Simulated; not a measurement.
Values are calculated unless marked as measured or tabulated.
Pa V, configuration [Xe] 4f14 5d10 5f1 6s1 6p6 6d1 (not the ground configuration).

Level of theory: scalar-relativistic Kohn-Sham, PBEsol, spin-polarised, spherical densities, point nucleus; open shells are filled with parallel spins first (spin-orbit coupling, left out, can overturn this in heavy ions) (a radial shooting solver on a logarithmic mesh with Libxc functionals).

Energy parts (eV):
| part | energy |
|---|---|
| total | -740012.20 |
| kinetic | 867426.63 |
| electron-nucleus | -1867411.28 |
| Hartree | 272343.25 |
| exchange-correlation | -12370.80 |

Orbitals (lengths in bohr, moments of r in powers of bohr; <r^-3> diverges for s and p1/2; r(max) is where P^2 peaks):
orbital  occ.  eigenvalue (eV)      <r>    r(max)   <1/r>  <r^-3>
1s up       1        -113060.9  0.01386  0.008276   120.6       -
1s down     1        -113060.9  0.01386  0.008276   120.6       -
2s up       1        -21085.94  0.05823   0.04909   28.40       -
2s down     1        -21085.87  0.05823   0.04909   28.40       -
2p up       3        -17580.87  0.05413   0.04185   23.81   45370
2p down     3        -17580.80  0.05413   0.04185   23.81   45370
3s up       1        -5335.198   0.1502    0.1389   10.47       -
3s down     1        -5335.048   0.1502    0.1389   10.47       -
3p up       3        -4360.023   0.1543    0.1415   9.179   10960
3p down     3        -4359.869   0.1543    0.1415   9.180   10960
3d up       5        -3502.170   0.1403    0.1156   8.529    1229
3d down     5        -3502.032   0.1403    0.1156   8.529    1229
4s up       1        -1380.871   0.3259    0.3095   4.565       -
4s down     1        -1380.715   0.3259    0.3095   4.564       -
4p up       3        -1062.313   0.3507    0.3305   4.022    2863
4p down     3        -1062.158   0.3507    0.3305   4.022    2863
4d up       5        -737.7337   0.3643    0.3337   3.633   291.9
4d down     5        -737.5622   0.3643    0.3337   3.633   291.9
4f up       7        -391.8748   0.3622    0.2906   3.287   64.76
4f down     7        -391.6671   0.3621    0.2906   3.288   64.77
5s up       1        -337.3742   0.6813    0.6457   2.049       -
5s down     1        -336.8182   0.6808    0.6456   2.050       -
5p up       3        -239.4508   0.7668    0.7175   1.769   668.8
5p down     3        -238.7466   0.7658    0.7172   1.771   670.8
5d up       5        -135.3110   0.9015    0.8140   1.465   55.36
5d down     5        -134.3240   0.8988    0.8128   1.470   55.77
6s up       1         -85.2435    1.464     1.364  0.9002       -
6s down     0         -83.4021    1.464     1.362  0.9009       -
6p up       3         -59.9093    1.740     1.602  0.7434   126.2
6p down     3         -58.1154    1.746     1.603  0.7409   125.1
5f up       1         -41.9483    1.350     1.075  0.9615   5.878
5f down     0         -40.4013    1.345     1.066  0.9673   5.984
6d up       1         -34.3549    2.312     2.081  0.5511   8.046
6d down     0         -32.8945    2.339     2.091  0.5436   7.730

The highest occupied level is 6d up at -34.355 eV. The configuration is held as typed, so some empty levels lie below it. Spin moment in Bohr magnetons: 3. The density falls to 0.001 e/bohr^3 at r = 3.67 bohr.

Timing: the calculation behind this needed 0.33 s of wall time on one thread (processor not recorded).
